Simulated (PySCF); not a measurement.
Compound: C₄H₁₂B₂P₂.
Numbering: `[CH:1]#[C:2][B@H-:3]1[PH2+:4][B@H-:5]([CH2:6][CH3:7])[PH2+:8]1` (hydrogens: H9 on C1; H10 on B3; H11, H12 on P4; H13 on B5; H14, H15 on C6; H16, H17, H18 on C7; H19, H20 on P8)
Bond orders are those of one Lewis drawing.

Method: PBE/def2-SV(P) geometry optimisation, gas phase (PySCF); density fitting, grid level 1; the optimiser is geomeTRIC in internal coordinates, started from a GFN2-xTB structure.

Geometry at step 4:
```
atom  x, y, z in Å
C1      2.8638   -0.2136    2.8478
C2      2.3987   -0.1592    1.7094
B3      1.7841   -0.0916    0.2875
P4      0.3373   -1.4720    0.0818
B5     -1.0832   -0.1835    0.6339
C6     -2.5216   -0.1708   -0.0914
C7     -3.3977    1.0269    0.3147
P8      0.2745    1.2362    0.2372
H9      3.2912   -0.2618    3.8411
H10     2.5549   -0.0216   -0.6648
H11     0.4762   -2.7086    0.7865
H12     0.2207   -1.9382   -1.2672
H13    -1.0672   -0.2493    1.8663
H14    -3.0503   -1.1158    0.1802
H15    -2.4144   -0.1970   -1.2018
H16    -3.5856    1.0334    1.4118
H17    -4.3879    1.0190   -0.1953
H18    -2.9074    1.9964    0.0642
H19     0.1375    1.8486   -1.0501
H20     0.3707    2.3879    1.0793
```

Q: What forces act on the atoms?

A: 
| atom | Fx (eV/Å) | Fy (eV/Å) | Fz (eV/Å) |
| --- | --- | --- | --- |
| C1 | -0.029 | 0.004 | -0.062 |
| C2 | 0.036 | 0.001 | 0.002 |
| B3 | 0.020 | -0.008 | 0.114 |
| P4 | 0.000 | 0.095 | 0.026 |
| B5 | -0.052 | 0.011 | -0.170 |
| C6 | -0.008 | 0.016 | 0.101 |
| C7 | 0.015 | -0.034 | -0.007 |
| P8 | 0.009 | -0.109 | 0.006 |
| H9 | 0.005 | 0.001 | 0.012 |
| H10 | 0.004 | 0.004 | -0.023 |
| H11 | 0.005 | -0.051 | 0.028 |
| H12 | -0.007 | -0.032 | -0.037 |
| H13 | 0.018 | 0.006 | 0.043 |
| H14 | -0.010 | -0.010 | -0.020 |
| H15 | 0.004 | 0.013 | -0.005 |
| H16 | 0.000 | 0.007 | 0.002 |
| H17 | -0.005 | 0.001 | -0.002 |
| H18 | 0.004 | 0.003 | -0.007 |
| H19 | -0.008 | 0.038 | -0.034 |
| H20 | -0.001 | 0.045 | 0.032 |

The largest, 0.18 eV/Å, acts on B5; the rms over all components is 0.041 eV/Å. The forces sum to zero within rounding, as they must for an isolated molecule in no field.

Q: Give the force on B5 in Eh/bohr and in nN.

A: 0.178 eV/Å ÷ 51.422 = 0.00347 Eh/bohr, and 0.178 eV/Å × 1.602 = 0.29 nN.

Q: How far is this geometry from the end of the optimisation?

A: 0.007 eV above it, and 0.056 Å rms away after alignment. The bonds farthest from their final lengths, with half the difference of the two atoms' forces along the bond (positive lengthens):

```
  bond  now (Å)  final (Å)  force along bond (eV/Å)
 B5–P8    2.004      1.998                    -0.04
B5–H13    1.234      1.240                    +0.11
 P4–B5    1.996      1.991                    -0.04
 B5–C6    1.611      1.607                    -0.08
 C2–B3    1.551      1.547                    -0.05
 B3–P4    2.010      2.013                    -0.02
```

The angle farthest from its final value is P8–B5–H13, 103.1° against 100.6°.

The cost below is that of the whole optimisation. Hardware: Arm Neoverse V2, one thread, shared host. Cost: 2.1 min of wall time, 0.58 GiB resident at most.
